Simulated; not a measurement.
Results of a calculation; reference values are marked as such.
Polarisabilities and homonuclear dispersion coefficients (atomic units). Level of theory: scalar-relativistic Kohn-Sham, LDA (Slater exchange, Perdew-Wang correlation), spin-polarised, spherical densities, finite nucleus; open shells are filled with parallel spins first (spin-orbit coupling, left out, can overturn this in heavy ions); Fermi nuclear charge, rms radius of each element as measured or else 0.836 A^(1/3) + 0.57 fm (a radial shooting solver on a logarithmic mesh with Libxc functionals). Response by self-consistent Sternheimer equations with the Hartree and adiabatic LDA kernel, the relativistic mass of each level held fixed and spin-orbit coupling left out. For heavy and open-shell atoms this level of theory can miss by tens of per cent. "Uncoupled" leaves out the induced potential. Quadrupole and octupole values are given only where no p, d or f shell is open.

species	configuration	alpha1 (bohr^3)	alpha1, uncoupled	alpha2 (bohr^5)	alpha3 (bohr^7)	C6	C8
Yb+	[Xe] 4f14 6s1	54.05	84.25	752.4	7772	408.4	25100
Ge+	[Ar] 3d10 4s2 4p1	18.19	28.68	-	-	103.8	-
Rn+	[Hg] 6p5	22.45	37.28	-	-	229.6	-
Po+	[Hg] 6p3	25.76	40.53	-	-	-	-
Co2+	[Ar] 3d7	3.799	4.755	-	-	10.92	-
Sr3+	[Ar] 3d10 4s2 4p5	4.503	7.142	-	-	18.72	-

Timing: 6 timed runs behind this took 0.79 to 2.2 s of wall time each (median 1.5 s), on one thread (processor not recorded).
